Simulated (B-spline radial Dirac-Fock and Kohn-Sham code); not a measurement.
## Dipole and non-dipole photoemission parameters of U 5f5/2

System: the U atom, [Rn] 5f3 6d1 7s2; threshold 8.23 eV (orbital energy of the model). Model: Dirac-Hartree-Slater photoionisation with a Latter tail; cross sections with all multipoles, angular parameters from the dipole term and its interference with E2. Program: a B-spline atomic structure program.

For linearly polarised light dσ/dΩ = σ/(4π) [1 + β P₂(cos θ) + (δ + γ cos²θ) sin θ cos φ], with θ from the polarisation vector and φ the angle between the beam and the projection of the electron momentum on the plane normal to the polarisation.

```
hν (eV)   σ (kb)      β       γ       δ
   70.3     2530  0.435  -0.001   0.008
     80     1940  0.466  -0.003   0.009
   97.9     1070  0.567  -0.008   0.009
    100      988  0.582  -0.009   0.009
    110      671  0.662  -0.015   0.010
    134      242  0.919  -0.040   0.014
    150      114  1.161  -0.075   0.020
    157     79.8  1.289  -0.098   0.025
    177     26.5  1.700  -0.221   0.053
    197        ?      ?       ?       ?
    199     8.16  1.349  -0.469   0.120
    374     34.8  0.134   0.017  -0.010
    400     35.6  0.227   0.011  -0.009
    551     30.5  0.564  -0.014  -0.002
    587     28.5  0.617  -0.017   0.000
    600     27.8  0.634  -0.018   0.001
    814     17.6  0.839  -0.021   0.014
   1020     11.4  0.951  -0.002   0.026
   1190     8.11  1.009   0.025   0.035
 1253.6     7.19  1.026   0.037   0.039
 1486.9     4.74  1.070   0.087   0.050
   1490     4.72  1.071   0.088   0.050
   1840     2.71  1.104   0.173   0.067
   2600     1.00  1.116   0.371   0.099
   2880    0.734  1.111   0.443   0.110
   3610    0.357  1.086   0.622   0.139
   3910    0.274  1.074   0.690   0.150
   7830   0.0227  0.902   1.354   0.293
 9251.7   0.0119  0.851   1.518   0.342
   9990  0.00883  0.827   1.593   0.367
```

Problem. Give the values at 197 eV.

Solution. σ = 8.86 kb, β = 1.491, γ = -0.451, δ = 0.114.

Values without a named source are computed, but for edge energies of neutral atoms, which are taken from tables.
